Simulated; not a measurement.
Values are calculated unless marked as measured or tabulated.
Sg I, 106 electrons, occupied as [Rn] 5f14 6d4 7s2. Code: a radial shooting solver on a logarithmic mesh with Libxc functionals. Model: scalar-relativistic Kohn-Sham, exchange-only LDA, spin-polarised, spherical densities, finite nucleus; open shells are filled with parallel spins first (spin-orbit coupling, left out, can overturn this in heavy ions); Fermi nuclear charge, rms radius 5.97 fm (estimated from 0.836 A^(1/3) + 0.57 fm).

Local quantities along the radius. ELF = 1/(1 + alpha^2) is the electron localisation function; alpha = (tau - tau_W)/tau_unif compares the Pauli kinetic energy density with that of the uniform gas (summed over spins); -r V(r) is the screened charge that the Kohn-Sham potential of spin up presents (atomic units); r v_xc is r times the local exchange-correlation potential of spin up (hartree bohr). tau is taken from the large components.

| r (bohr) | ELF | alpha | -r V(r) | r v_xc |
|---|---|---|---|---|
| 0.0004731 | 1.000 | 0.01210 | 105.6 | -0.09036 |
| 0.0005552 | 1.000 | 0.01310 | 105.5 | -0.1016 |
| 0.0006515 | 1.000 | 0.01429 | 105.5 | -0.1142 |
| 0.0007646 | 1.000 | 0.01570 | 105.4 | -0.1280 |
| 0.0008901 | 1.000 | 0.01732 | 105.3 | -0.1425 |
| 0.001045 | 1.000 | 0.01940 | 105.1 | -0.1592 |
| 0.001226 | 1.000 | 0.02196 | 105.0 | -0.1775 |
| 0.001438 | 0.999 | 0.02519 | 104.8 | -0.1974 |
| 0.001688 | 0.999 | 0.02932 | 104.6 | -0.2189 |
| 0.001981 | 0.999 | 0.03470 | 104.3 | -0.2419 |
| 0.002325 | 0.998 | 0.04186 | 104.1 | -0.2663 |
| 0.002728 | 0.997 | 0.05159 | 103.7 | -0.2920 |
| 0.003176 | 0.996 | 0.06438 | 103.4 | -0.3171 |
| 0.003727 | 0.993 | 0.08350 | 102.9 | -0.3439 |
| 0.004373 | 0.988 | 0.1116 | 102.4 | -0.3705 |
| 0.005132 | 0.977 | 0.1543 | 101.8 | -0.3962 |
| 0.006023 | 0.954 | 0.2204 | 101.2 | -0.4202 |
| 0.007068 | 0.905 | 0.3247 | 100.4 | -0.4420 |
| 0.008294 | 0.808 | 0.4878 | 99.55 | -0.4614 |
| 0.009733 | 0.653 | 0.7296 | 98.57 | -0.4791 |
| 0.01133 | 0.489 | 1.023 | 97.51 | -0.4963 |
| 0.0133 | 0.368 | 1.309 | 96.25 | -0.5189 |
| 0.0156 | 0.336 | 1.407 | 94.83 | -0.5512 |
| 0.01831 | 0.392 | 1.246 | 93.23 | -0.5966 |
| 0.02149 | 0.519 | 0.9634 | 91.44 | -0.6546 |
| 0.02522 | 0.654 | 0.7266 | 89.44 | -0.7192 |
| 0.02959 | 0.737 | 0.5978 | 87.22 | -0.7813 |
| 0.03473 | 0.746 | 0.5828 | 84.75 | -0.8316 |
| 0.04043 | 0.678 | 0.6890 | 82.19 | -0.8633 |
| 0.04744 | 0.522 | 0.9570 | 79.24 | -0.8828 |
| 0.05568 | 0.375 | 1.290 | 76.03 | -0.9048 |
| 0.06534 | 0.363 | 1.324 | 72.56 | -0.9543 |
| 0.07667 | 0.496 | 1.008 | 68.83 | -1.039 |
| 0.08998 | 0.650 | 0.7335 | 64.87 | -1.131 |
| 0.1056 | 0.696 | 0.6615 | 60.69 | -1.194 |
| 0.1239 | 0.593 | 0.8287 | 56.34 | -1.208 |
| 0.1442 | 0.400 | 1.224 | 52.08 | -1.196 |
| 0.1693 | 0.338 | 1.400 | 47.49 | -1.225 |
| 0.1986 | 0.501 | 0.9974 | 42.86 | -1.325 |
| 0.2331 | 0.676 | 0.6922 | 38.25 | -1.429 |
| 0.2736 | 0.697 | 0.6594 | 33.80 | -1.455 |
| 0.321 | 0.544 | 0.9149 | 29.59 | -1.384 |
| 0.3767 | 0.320 | 1.458 | 25.60 | -1.288 |
| 0.4421 | 0.341 | 1.389 | 21.82 | -1.283 |
| 0.5147 | 0.552 | 0.9011 | 18.42 | -1.357 |
| 0.604 | 0.644 | 0.7437 | 15.09 | -1.413 |
| 0.7088 | 0.589 | 0.8345 | 12.11 | -1.400 |
| 0.8318 | 0.499 | 1.003 | 9.572 | -1.340 |
| 0.9761 | 0.462 | 1.079 | 7.478 | -1.276 |
| 1.145 | 0.486 | 1.028 | 5.798 | -1.221 |
| 1.344 | 0.504 | 0.9916 | 4.476 | -1.167 |
| 1.577 | 0.468 | 1.066 | 3.449 | -1.105 |
| 1.836 | 0.404 | 1.214 | 2.695 | -1.044 |
| 2.155 | 0.368 | 1.310 | 2.083 | -0.9846 |
| 2.529 | 0.394 | 1.240 | 1.615 | -0.9259 |
| 2.968 | 0.445 | 1.117 | 1.255 | -0.8563 |
| 3.483 | 0.448 | 1.109 | 0.9751 | -0.7667 |
| 4.087 | 0.371 | 1.303 | 0.7531 | -0.6567 |
| 4.796 | 0.232 | 1.820 | 0.5723 | -0.5335 |
| 5.628 | 0.100 | 2.993 | 0.4219 | -0.4086 |
| 6.552 | 0.031 | 5.563 | 0.3028 | -0.2987 |
| 7.689 | 0.006 | 12.52 | 0.2017 | -0.2008 |
| 9.023 | 0.001 | 33.38 | 0.1254 | -0.1253 |
| 10.59 | 0.000 | 106.8 | 0.07212 | -0.07210 |

On this mesh the ELF has minima near r = 0.016, 0.065, 0.17, 0.38, 2.2 bohr, which separate the shells, and maxima near 0.035 (0.75), 0.11 (0.70), 0.27 (0.70), 0.60 (0.64), 1.3 (0.50), 3.5 (0.45).

Timing: the calculation behind this took 0.36 s on one thread (processor not recorded).
